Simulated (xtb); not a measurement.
xtb input (GFN2-xTB):

```bash
xtb mol.xyz --gfn 2 --sp --chrg 1 --uhf 1
```
mol.xyz:
```
3

Si     0.28344064     0.30471263     0.59046993
F      1.03207766     1.44351801    -0.14563200
Cl    -0.77981577    -1.01515524    -0.40917007
```

Output:

```
           -------------------------------------------------
          |                Calculation Setup                |
           -------------------------------------------------

           -------------------------------------------------
          |                 G F N 2 - x T B                 |
           -------------------------------------------------

        Reference                      10.1021/acs.jctc.8b01176
      * Hamiltonian:
        H0-scaling (s, p, d)           1.850000    2.230000    2.230000
        zeta-weighting                 0.500000
      * Dispersion:
        s8                             2.700000
        a1                             0.520000
        a2                             5.000000
        s9                             5.000000
      * Repulsion:
        kExp                           1.500000    1.000000
        rExp                           1.000000
      * Coulomb:
        alpha                          2.000000
        third order                    shell-resolved
        anisotropic                    true
        a3                             3.000000
        a5                             4.000000
        cn-shift                       1.200000
        cn-exp                         4.000000
        max-rad                        5.000000

          ...................................................
          :                      SETUP                      :
          :.................................................:
          :  # basis functions                  24          :
          :  # atomic orbitals                  22          :
          :  # shells                            8          :
          :  # electrons                        17          :
          :  max. iterations                   250          :
          :  Hamiltonian                  GFN2-xTB          :
          :  restarted?                      false          :
          :  GBSA solvation                  false          :
          :  PC potential                    false          :
          :  electronic temp.          300.0000000     K    :
          :  accuracy                    1.0000000          :
          :  -> integral cutoff          0.2500000E+02      :
          :  -> integral neglect         0.1000000E-07      :
          :  -> SCF convergence          0.1000000E-05 Eh   :
          :  -> wf. convergence          0.1000000E-03 e    :
          :  Broyden damping             0.4000000          :
          :  net charge                          1          :
          :  unpaired electrons                  1          :
          ...................................................

 iter      E             dE          RMSdq      gap      omega  full diag
   1    -10.5432568 -0.105433E+02  0.142E+01    2.83       0.0  T
   2    -10.5677401 -0.244832E-01  0.763E+00    2.94       1.0  T
   3    -10.5546215  0.131186E-01  0.589E+00    2.27       1.0  T
   4    -10.5834793 -0.288578E-01  0.233E+00    2.48       1.0  T
   5    -10.5829986  0.480721E-03  0.104E+00    2.52       1.0  T
   6    -10.5838836 -0.884952E-03  0.255E-01    2.61       1.0  T
   7    -10.5839346 -0.510823E-04  0.162E-01    2.62       1.0  T
   8    -10.5839622 -0.275451E-04  0.869E-02    2.62       1.0  T
   9    -10.5839672 -0.498474E-05  0.272E-02    2.61       2.1  T
  10    -10.5839679 -0.708760E-06  0.120E-02    2.62       4.8  T
  11    -10.5839679 -0.539419E-07  0.278E-03    2.62      20.8  T
  12    -10.5839679 -0.151647E-07  0.720E-04    2.62      80.1  T
  13    -10.5839679 -0.571186E-09  0.268E-04    2.62     215.6  T

   *** convergence criteria satisfied after 13 iterations ***

         #    Occupation            Energy/Eh            Energy/eV
      -------------------------------------------------------------
         1        2.0000           -1.3022367             -35.4357
       ...           ...                  ...                  ...
         3        2.0000           -0.9102024             -24.7679
         4        2.0000           -0.8076672             -21.9777
         5        2.0000           -0.8042463             -21.8847
         6        2.0000           -0.7892671             -21.4770
         7        2.0000           -0.7234442             -19.6859
         8        2.0000           -0.7215098             -19.6333
         9        1.0000           -0.6428577             -17.4930 (HOMO)
        10                         -0.5467027             -14.8765 (LUMO)
        11                         -0.4390078             -11.9460
        12                         -0.4306415             -11.7184
        13                         -0.3406953              -9.2708
        14                         -0.3163414              -8.6081
       ...                                ...                  ...
        22                          0.6905491              18.7908
      -------------------------------------------------------------
                  HL-Gap            0.0961549 Eh            2.6165 eV
             Fermi-level           -0.6384820 Eh          -17.3740 eV

 SCC (total)                   0 d,  0 h,  0 min,  0.006 sec
 SCC setup                      ...        0 min,  0.000 sec (  2.961%)
 Dispersion                     ...        0 min,  0.000 sec (  0.665%)
 classical contributions        ...        0 min,  0.000 sec (  0.502%)
 integral evaluation            ...        0 min,  0.001 sec ( 16.520%)
 iterations                     ...        0 min,  0.003 sec ( 56.893%)
 molecular gradient             ...        0 min,  0.001 sec ( 19.989%)
 printout                       ...        0 min,  0.000 sec (  2.160%)

         :::::::::::::::::::::::::::::::::::::::::::::::::::::
         ::                     SUMMARY                     ::
         :::::::::::::::::::::::::::::::::::::::::::::::::::::
         :: total energy             -10.554040760554 Eh    ::
         :: gradient norm              0.041035434931 Eh/a0 ::
         :: HOMO-LUMO gap              2.616508477024 eV    ::
         ::.................................................::
         :: SCC energy               -10.583967942977 Eh    ::
         :: -> isotropic ES            0.145487733836 Eh    ::
         :: -> anisotropic ES         -0.004675092458 Eh    ::
         :: -> anisotropic XC         -0.010997763177 Eh    ::
         :: -> dispersion             -0.001293482970 Eh    ::
         :: repulsion energy           0.029927182423 Eh    ::
         :: add. restraining           0.000000000000 Eh    ::
         :: total charge               1.000000000000 e     ::
         :::::::::::::::::::::::::::::::::::::::::::::::::::::

           -------------------------------------------------
          |                Property Printout                |
           -------------------------------------------------

    * Orbital Energies and Occupations

         #    Occupation            Energy/Eh            Energy/eV
      -------------------------------------------------------------
         1        2.0000           -1.3022367             -35.4357
         2        2.0000           -1.1383745             -30.9767
         3        2.0000           -0.9102024             -24.7679
         4        2.0000           -0.8076672             -21.9777
         5        2.0000           -0.8042463             -21.8847
         6        2.0000           -0.7892671             -21.4770
         7        2.0000           -0.7234442             -19.6859
         8        2.0000           -0.7215098             -19.6333
         9        1.0000           -0.6428577             -17.4930 (HOMO)
        10                         -0.5467027             -14.8765 (LUMO)
        11                         -0.4390078             -11.9460
Note: The following floating-point exceptions are signalling: IEEE_UNDERFLOW_FLAG IEEE_DENORMAL
normal termination of xtb
        12                         -0.4306415             -11.7184
        13                         -0.3406953              -9.2708
        14                         -0.3163414              -8.6081
        15                         -0.2874537              -7.8220
        16                         -0.2530675              -6.8863
        17                         -0.2508420              -6.8258
        18                         -0.2490190              -6.7762
        19                         -0.2314467              -6.2980
        20                         -0.2260914              -6.1523
       ...                                ...                  ...
        22                          0.6905491              18.7908
      -------------------------------------------------------------
                  HL-Gap            0.0961549 Eh            2.6165 eV
             Fermi-level           -0.6384820 Eh          -17.3740 eV

     #   Z          covCN         q      C6AA      α(0)
     1  14 Si       1.511     0.690   176.381    28.324
     2   9 F        0.706     0.000     9.369     3.614
     3  17 Cl       0.805     0.309    90.299    14.537

 Mol. C6AA /au·bohr⁶  :        641.576464
 Mol. C8AA /au·bohr⁸  :      33580.062730
 Mol. α(0) /au        :         46.474879

Wiberg/Mayer (AO) data.
largest (>0.10) Wiberg bond orders for each atom

 ---------------------------------------------------------------------------
     #   Z sym  total        # sym  WBO       # sym  WBO       # sym  WBO
 ---------------------------------------------------------------------------
     1  14 Si   3.139 --     3 Cl   1.682     2 F    1.457
     2   9 F    1.571 --     1 Si   1.457     3 Cl   0.114
     3  17 Cl   1.796 --     1 Si   1.682     2 F    0.114
 ---------------------------------------------------------------------------

Topologies differ in total number of bonds
Writing topology from bond orders to xtbtopo.mol

molecular dipole:
                 x           y           z       tot (Debye)
 q only:       -0.086      -0.195       0.531
   full:       -0.217      -0.356       0.387       1.446
molecular quadrupole (traceless):
                xx          xy          yy          xz          yz          zz
 q only:       -0.336       1.635       0.413       1.147       1.353      -0.077
  q+dip:       -0.336       2.491       0.689       2.101       2.603      -0.353
   full:        0.452       0.505       0.173       1.951       2.763      -0.625

           -------------------------------------------------
          | TOTAL ENERGY              -10.554040760554 Eh   |
          | GRADIENT NORM               0.041035434931 Eh/α |
          | HOMO-LUMO GAP               2.616508477024 eV   |
           -------------------------------------------------

------------------------------------------------------------------------
------------------------------------------------------------------------
 total:
 SCF:
```
